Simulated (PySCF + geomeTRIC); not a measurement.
These are TPSSh-D3(BJ)/def2-TZVP (PySCF + geomeTRIC) values and carry that method's errors. fastk is a local helper that only speeds up exchange builds. No frequencies were computed at this level; a stability line speaks of the orbitals, not of the geometry.

```python
import json, numpy as np
from pyscf import gto, dft
from fastk import lowrank_exchange
atoms = """
C      1.106067    -0.252100    -0.202423
C     -0.060959     0.642144     0.062600
O     -0.024019     1.844344     0.131908
C     -1.389388    -0.091526     0.256707
O     -1.543561    -1.265450     0.076411
H      1.296665    -0.851765     0.687039
H      0.856705    -0.941768    -1.006471
H      1.989955     0.327647    -0.451307
H     -2.208356     0.579514     0.573907
"""
def scf(charge, spin, dm0=None):
    mol = gto.M(atom=atoms, basis='def2-tzvp', ecp={}, charge=charge, spin=spin, verbose=3, max_memory=3780)
    mf = dft.KS(mol, xc='tpssh').density_fit(auxbasis="def2-universal-jkfit")
    mf.disp = 'd3bj'
    mf.grids.level = 3
    mf.conv_tol = 1e-8
    mf.max_cycle = 60
    mf.kernel(dm0)
    if not mf.converged:
        mf = mf.newton().run(mf.mo_coeff, mf.mo_occ).undo_soscf()
    return mf
mf = scf(0, 0)
from pyscf.geomopt.geometric_solver import kernel as optimize
path = []
done, mol = optimize(mf, maxsteps=80, assert_convergence=False, callback=lambda env: path.append((env["energy"], bool(env["g_scanner"].converged))))
res = dict(converged=bool(done and path[-1][1]), energy=path[-1][0], path=[e for e, c in path], xyz=mol.atom_coords(unit="Angstrom").tolist(), nao=mol.nao)
json.dump(res, open("result.json", "w"))
```

Output:

```
converged SCF energy = -267.26908492711
Geometry optimization cycle 1
converged SCF energy = -267.269084925999
cycle 1: E = -267.269084926  dE = -267.269  norm(grad) = 0.0299843
Geometry optimization cycle 2
converged SCF energy = -267.269077192616
cycle 2: E = -267.269077193  dE = 7.73338e-06  norm(grad) = 0.0189796
Geometry optimization cycle 3
converged SCF energy = -267.269672316291
cycle 3: E = -267.269672316  dE = -0.000595124  norm(grad) = 0.00909823
Geometry optimization cycle 4
converged SCF energy = -267.269886690128
cycle 4: E = -267.26988669  dE = -0.000214374  norm(grad) = 0.00305769
Geometry optimization cycle 5
converged SCF energy = -267.269890312506
cycle 5: E = -267.269890313  dE = -3.62238e-06  norm(grad) = 0.00358041
Geometry optimization cycle 6
converged SCF energy = -267.269922486882
cycle 6: E = -267.269922487  dE = -3.21744e-05  norm(grad) = 0.000738899
Geometry optimization cycle 7
converged SCF energy = -267.269932036639
cycle 7: E = -267.269932037  dE = -9.54976e-06  norm(grad) = 0.000427465
Geometry optimization cycle 8
converged SCF energy = -267.269946611713
cycle 8: E = -267.269946612  dE = -1.45751e-05  norm(grad) = 0.00084955
Geometry optimization cycle 9
converged SCF energy = -267.269957702984
cycle 9: E = -267.269957703  dE = -1.10913e-05  norm(grad) = 0.000795665
Geometry optimization cycle 10
converged SCF energy = -267.269959553067
cycle 10: E = -267.269959553  dE = -1.85008e-06  norm(grad) = 0.000397731
Geometry optimization cycle 11
converged SCF energy = -267.269961971348
cycle 11: E = -267.269961971  dE = -2.41828e-06  norm(grad) = 0.000491194
Geometry optimization cycle 12
converged SCF energy = -267.269964502487
cycle 12: E = -267.269964502  dE = -2.53114e-06  norm(grad) = 0.0009873
Geometry optimization cycle 13
converged SCF energy = -267.26996944002
cycle 13: E = -267.26996944  dE = -4.93753e-06  norm(grad) = 0.00142891
Geometry optimization cycle 14
converged SCF energy = -267.269973322211
cycle 14: E = -267.269973322  dE = -3.88219e-06  norm(grad) = 0.00114557
Geometry optimization cycle 15
converged SCF energy = -267.269974654135
cycle 15: E = -267.269974654  dE = -1.33192e-06  norm(grad) = 0.000353141
Geometry optimization cycle 16
converged SCF energy = -267.269974832982
cycle 16: E = -267.269974833  dE = -1.78847e-07  norm(grad) = 4.15544e-05
<class 'geometric.internal.Distance'> : 8
<class 'geometric.internal.Angle'> : 10
<class 'geometric.internal.OutOfPlane'> : 2
<class 'geometric.internal.Dihedral'> : 10
<class 'geometric.internal.TranslationX'> : 1
<class 'geometric.internal.TranslationY'> : 1
<class 'geometric.internal.TranslationZ'> : 1
<class 'geometric.internal.RotationA'> : 1
<class 'geometric.internal.RotationB'> : 1
<class 'geometric.internal.RotationC'> : 1
Step    0 : Gradient = 9.995e-03/1.837e-02 (rms/max) Energy = -267.2690849260
Step    1 : Displace = 3.079e-02/5.351e-02 (rms/max) Trust = 1.000e-01 (=) Grad = 6.327e-03/1.281e-02 (rms/max) E (change) = -267.2690771926 (+7.733e-06) Quality = -0.008
Step    2 : Displace = 1.450e-02/3.720e-02 (rms/max) Trust = 1.540e-02 (-) Grad = 3.033e-03/6.815e-03 (rms/max) E (change) = -267.2696723163 (-5.951e-04) Quality = 0.931
Step    3 : Displace = 1.589e-02/3.312e-02 (rms/max) Trust = 2.177e-02 (+) Grad = 1.019e-03/2.258e-03 (rms/max) E (change) = -267.2698866901 (-2.144e-04) Quality = 0.953
Step    4 : Displace = 1.299e-02/2.230e-02 (rms/max) Trust = 3.079e-02 (+) Grad = 1.193e-03/2.304e-03 (rms/max) E (change) = -267.2698903125 (-3.622e-06) Quality = 0.077
Step    5 : Displace = 5.138e-03/9.019e-03 (rms/max) Trust = 6.495e-03 (-) Grad = 2.463e-04/4.979e-04 (rms/max) E (change) = -267.2699224869 (-3.217e-05) Quality = 1.151
Step    6 : Displace = 5.847e-03/1.198e-02 (rms/max) Trust = 9.186e-03 (+) Grad = 1.425e-04/2.183e-04 (rms/max) E (change) = -267.2699320366 (-9.550e-06) Quality = 1.632
Step    7 : Displace = 1.300e-02/2.632e-02 (rms/max) Trust = 1.299e-02 (+) Grad = 2.832e-04/5.140e-04 (rms/max) E (change) = -267.2699466117 (-1.458e-05) Quality = 1.116
Step    8 : Displace = 1.983e-02/4.016e-02 (rms/max) Trust = 1.837e-02 (+) Grad = 2.652e-04/4.162e-04 (rms/max) E (change) = -267.2699577030 (-1.109e-05) Quality = 1.176
Step    9 : Displace = 3.719e-03/6.920e-03 (rms/max) Trust = 2.598e-02 (+) Grad = 1.326e-04/2.159e-04 (rms/max) E (change) = -267.2699595531 (-1.850e-06) Quality = 1.669
Step   10 : Displace = 5.656e-03/8.949e-03 (rms/max) Trust = 3.674e-02 (+) Grad = 1.637e-04/2.297e-04 (rms/max) E (change) = -267.2699619713 (-2.418e-06) Quality = 1.450
Step   11 : Displace = 6.114e-03/9.138e-03 (rms/max) Trust = 5.196e-02 (+) Grad = 3.291e-04/5.868e-04 (rms/max) E (change) = -267.2699645025 (-2.531e-06) Quality = 1.600
Step   12 : Displace = 1.453e-02/2.180e-02 (rms/max) Trust = 7.348e-02 (+) Grad = 4.763e-04/8.755e-04 (rms/max) E (change) = -267.2699694400 (-4.938e-06) Quality = 1.439
Step   13 : Displace = 1.438e-02/2.156e-02 (rms/max) Trust = 1.039e-01 (+) Grad = 3.819e-04/7.394e-04 (rms/max) E (change) = -267.2699733222 (-3.882e-06) Quality = 1.273
Step   14 : Displace = 5.498e-03/8.045e-03 (rms/max) Trust = 1.470e-01 (+) Grad = 1.177e-04/2.318e-04 (rms/max) E (change) = -267.2699746541 (-1.332e-06) Quality = 1.104
Step   15 : Displace = 8.529e-04/1.233e-03 (rms/max) Trust = 2.078e-01 (+) Grad = 1.385e-05/2.322e-05 (rms/max) E (change) = -267.2699748330 (-1.788e-07) Quality = 1.086
Converged! =D
```

Cost: very roughly 10 core-minutes.
